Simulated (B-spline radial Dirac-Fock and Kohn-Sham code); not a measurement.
**How the binding energies of Ra⁵⁷⁺ add up**

System: Ra⁵⁷⁺, [Ar] 3d10 4s2 4p1; nuclear rms radius 5.7211 fm (A = 226).

Method: Dirac-Fock energy differences between relaxed states, corrected for Breit and QED terms. Computed with a radial atomic solver. Correlation energy is missing from these numbers. Energies are counted from the vacuum level.

All terms are in eV, carry their sign (relaxation lowers the binding energy) and add up to the binding energy; ⟨r⟩ is the mean radius of the orbital in the initial state.

```
subshell  −ε (Koopmans)  relaxation    Gaunt  retardation      QED  binding energy  ⟨r⟩ (bohr)
      1s       108006.3      -58.62  -453.87        42.92  -218.87        107317.9       0.015
      2s        22687.7      -21.62   -55.26         4.30   -35.37         22579.8       0.060
   2p1/2        21950.5      -26.44   -92.50         9.09    -2.12               ?       0.049
   2p3/2        18857.7      -21.86   -60.41        13.88    -4.45         18784.9       0.059
      3s         8010.1       -3.90   -12.40         1.09    -8.67          7986.2       0.154
   3p1/2         7683.6       -4.77   -20.11         1.80    -0.80          7659.7       0.145
   3p3/2         6940.7       -3.69   -13.07         3.12    -1.27          6925.7       0.161
   3d3/2         6442.0       -5.28    -9.69         1.03     0.56          6428.6       0.139
   3d5/2         6287.2       -4.79    -7.12         1.12     0.17          6276.6       0.144
      4s         3897.4       -0.39    -4.38         0.49    -2.93          3890.2       0.306
      4p         3601.0       -0.36    -5.27         1.05    -0.39          3596.1       0.323
```

Q: Which binding energy belongs in the row of 2p1/2?

A: 21838.5 eV, the sum of the terms in that row (to rounding).

For the deepest level, K (1s), the Breit terms make up -0.383 % of the binding energy, QED -0.204 % and orbital relaxation -0.055 %.

Spin-orbit splittings: 2p 3053.7 eV, 3p 734.0 eV, 3d 152.0 eV.

Going to the tabulated ground configuration of the next ion removes an electron from N2,3 (4p), computed at 3596.1 eV. NIST lists 3762 ± 6 eV as the ionisation energy of this species (theoretical), +165.92 eV from the computed value. Where a p, d or f shell is open in either ion the computed value averages over both j values and all terms, while the table refers to the lowest levels; that difference holds spin-orbit splitting (largest in heavy or highly charged ions), term energies where several electrons share open shells, and correlation, and it can reach 10 % or more.
